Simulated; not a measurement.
Relaxations of different proposals for one formula. Be2Br4. Multiplicity 1 throughout.

Level of theory: B3LYP (VWN5)-D3(BJ)/def2-TZVP, restricted.

```csv
,start,first stationary point,final structure,point group,ΔE (kcal/mol)
A,"three ligands on one centre, atom Be1",first-order saddle (Cs; mode on Be),"planar, 6 bonds (2 Be with 3 neighbours, 2 Br with 1 neighbour, 2 Br with 2 neighbours)",D2h,0.1
B,"two intended bridges, planar ring",not tested,"network as at the start; planar, 6 bonds (2 Be with 3 neighbours, 2 Br with 1 neighbour, 2 Br with 2 neighbours)",D2h,0.0
C,trans-bent,not tested,"separated BeBr2 + BeBr2 (closest contact Br···Br 4.2 Å), [Br][Be][Br].[Br][Be][Br]; against F: another conformation or arrangement",D2h,21.7
D,two monomers face to face,minimum of the loosely bound pieces,same bonds,D2d,19.7
E,"two intended bridges, folded",minimum,"network as at the start; planar, 6 bonds (2 Be with 3 neighbours, 2 Br with 1 neighbour, 2 Br with 2 neighbours)",D2h,0.1
F,"direct bond, ends staggered",very flat minimum,"complex of BeBr2 + BeBr2 (closest contact Be···Be 3.4 Å), [Br][Be][Br].[Br][Be][Br]",D2d,19.7
```

A symmetric start tends to keep its symmetry and may stop on a saddle point; such points were followed down their imaginary modes. ΔE is the electronic energy of the final structure above the lowest one found. Bonds are judged by distance (1.2 times the sum of covalent radii, 1.32 for bridging hydrogen, 1.5 where pieces are held stiffly; atoms across a flat four-ring of two O, N, S or halogen bridges, and doubly bridged s-block atoms, are not joined). A few starts can't show that the lowest structure is among them.
C, D, F: Distances between the pieces and their soft modes are only loosely converged.
